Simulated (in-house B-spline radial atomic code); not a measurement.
# Group 14, 1+ ions: the gap between the outer s and p levels

Computed with an all-electron radial atomic-structure program (B-spline basis): non-relativistic Hartree-Fock (point nucleus) and Dirac-Hartree-Fock (finite nucleus), averages of the listed configurations; Dirac values are occupation-weighted means over j unless j is named.

For ions that NIST doesn't list, the configuration is carried over from the isoelectronic series.

| ion | configuration | ε(s) NR | ε(s) Dirac | gap NR | gap Dirac | spin-orbit splitting |
| --- | --- | --- | --- | --- | --- | --- |
| C+ | [He] 2s2 2p1 | -31.4 | -31.41 | 6.776 | 6.797 | 0.00984 |
| Si+ | [Ne] 3s2 3p1 | -22.81 | -22.87 | 6.872 | 6.942 | 0.0378 |
| Ge+ | [Ar] 3d10 4s2 4p1 | -22.97 | -23.39 | 7.606 | 8.031 | 0.218 |
| Sn+ | [Kr] 4d10 5s2 5p1 | -19.89 | -20.86 | 6.082 | 7.033 | 0.522 |
| Pb+ | [Xe] 4f14 5d10 6s2 6p1 | -19 | ? | 5.786 | ? | ? |
| Fl+ | [Rn] 5f14 6d10 7s2 7p1 | -17.2 | -26.48 | 4.885 | 13.3 | 5.28 |

Energies in eV; the gap is ε(p) - ε(s), and the splitting is ε(l + 1/2) - ε(l - 1/2) of that shell. These are orbital energies, not promotion energies or level intervals; in light atoms the splitting exceeds the observed fine structure.

(1) What are the Dirac values for Pb+?

(2) What does the relativistic change of the gap mean for the chemistry?

Answers

(1) ε(6s) = -22.34 eV, a gap of 8.938 eV and a 6p splitting of 1.76 eV.

(2) In Pb+ relativity widens the s-p gap by 3.15 eV, as 6s falls by 3.34 eV. An s pair that is harder to promote or remove is part of the inert-pair effect of the heavy p-block elements.

Run times: 12 timed runs behind this needed 0.03 to 2.5 s of wall time each (median 0.49 s), on one thread (processor not recorded).
